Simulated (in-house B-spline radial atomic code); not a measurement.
Orbital energies and mean radii along the 41-electron series, configuration [Kr] 4d5. The effective charge is n√(-2ε), a non-relativistic measure. Computed with a B-spline radial code for spherical atoms: Dirac-Hartree-Fock, average of the configuration, finite nuclei.

| ion | Z | energy of 4p1/2 (Eh) | mean radius of 4p1/2 (bohr) | energy of 4p3/2 (Eh) | mean radius of 4p3/2 (bohr) | energy of 4d5/2 (Eh) | mean radius of 4d5/2 (bohr) | energy of 3p3/2 (Eh) | mean radius of 3p3/2 (bohr) | effective charge of 4p1/2 |
| --- | --- | --- | --- | --- | --- | --- | --- | --- | --- | --- |
| Th49+ | 90 | -120.93 | 0.30263 | -111.38 | 0.32796 | -100.78 | 0.32281 | -237.47 | 0.1583 | 62.208 |
| Pa50+ | 91 | -125.47 | 0.29732 | -115.31 | 0.32292 | -104.44 | 0.31771 | -245.06 | 0.15611 | 63.365 |
| U51+ | 92 | ? | ? | ? | ? | ? | ? | ? | ? | ? |
| Np52+ | 93 | -134.86 | 0.28711 | -123.39 | 0.31327 | -111.95 | 0.30798 | -260.61 | 0.1519 | 65.691 |
| Pu53+ | 94 | -139.7 | 0.2822 | -127.53 | 0.30864 | -115.8 | 0.30334 | -268.57 | 0.14987 | 66.862 |
| Am54+ | 95 | -144.66 | 0.2774 | -131.74 | 0.30414 | -119.72 | 0.29883 | -276.66 | 0.14789 | 68.038 |
| Cm55+ | 96 | -149.73 | 0.27272 | -136.03 | 0.29977 | -123.7 | 0.29445 | -284.88 | 0.14595 | 69.219 |
| Bk56+ | 97 | -154.91 | 0.26814 | -140.38 | 0.2955 | -127.74 | 0.29019 | -293.22 | 0.14406 | 70.406 |
| Cf57+ | 98 | -160.2 | 0.26367 | -144.81 | 0.29135 | -131.85 | 0.28606 | -301.7 | 0.14221 | 71.599 |
| Es58+ | 99 | ? | ? | ? | ? | ? | ? | ? | ? | ? |
| Fm59+ | 100 | -171.14 | 0.25502 | -153.87 | 0.28336 | -140.26 | 0.27813 | -319.03 | 0.13864 | 74.004 |
| Md60+ | 101 | ? | ? | ? | ? | ? | ? | ? | ? | ? |
| No61+ | 102 | -182.57 | 0.24673 | -163.22 | 0.27577 | -148.92 | 0.27062 | -336.87 | 0.13522 | 76.434 |
| Lr62+ | 103 | -188.47 | 0.24272 | -168.01 | 0.27211 | -153.35 | 0.26701 | -345.99 | 0.13357 | 77.661 |
| Rf63+ | 104 | -194.51 | 0.23878 | -172.86 | 0.26854 | -157.84 | 0.26349 | -355.23 | 0.13195 | 78.894 |
| Db64+ | 105 | -200.68 | 0.23491 | -177.79 | 0.26505 | -162.4 | 0.26007 | -364.61 | 0.13037 | 80.136 |

(1) Fill in the row of U51+.

(2) Fill in the row of Es58+.

(3) Fill in the row of Md60+.

(4) How does the screening of 4p1/2 change?

## Answers

(1) energy of 4p1/2 (Eh): -130.11; mean radius of 4p1/2 (bohr): 0.29215; energy of 4p3/2 (Eh): -119.31; mean radius of 4p3/2 (bohr): 0.31803; energy of 4d5/2 (Eh): -108.16; mean radius of 4d5/2 (bohr): 0.31277; energy of 3p3/2 (Eh): -252.77; mean radius of 3p3/2 (bohr): 0.15398; effective charge of 4p1/2: 64.526.

(2) energy of 4p1/2 (Eh): -165.61; mean radius of 4p1/2 (bohr): 0.2593; energy of 4p3/2 (Eh): -149.3; mean radius of 4p3/2 (bohr): 0.2873; energy of 4d5/2 (Eh): -136.02; mean radius of 4d5/2 (bohr): 0.28204; energy of 3p3/2 (Eh): -310.3; mean radius of 3p3/2 (bohr): 0.14041; effective charge of 4p1/2: 72.798.

(3) energy of 4p1/2 (Eh): -176.79; mean radius of 4p1/2 (bohr): 0.25084; energy of 4p3/2 (Eh): -158.51; mean radius of 4p3/2 (bohr): 0.27952; energy of 4d5/2 (Eh): -144.56; mean radius of 4d5/2 (bohr): 0.27432; energy of 3p3/2 (Eh): -327.88; mean radius of 3p3/2 (bohr): 0.13691; effective charge of 4p1/2: 75.216.

(4) Z less the effective charge goes from 27.79 at Z = 90 to 24.86 at Z = 105; as the effective charge is taken from the energy by the non-relativistic formula, relativistic binding enters this too.

Cost: 16 timed runs behind this took 0.41 to 1.1 s of wall time each (median 0.7 s), on one thread (processor not recorded).
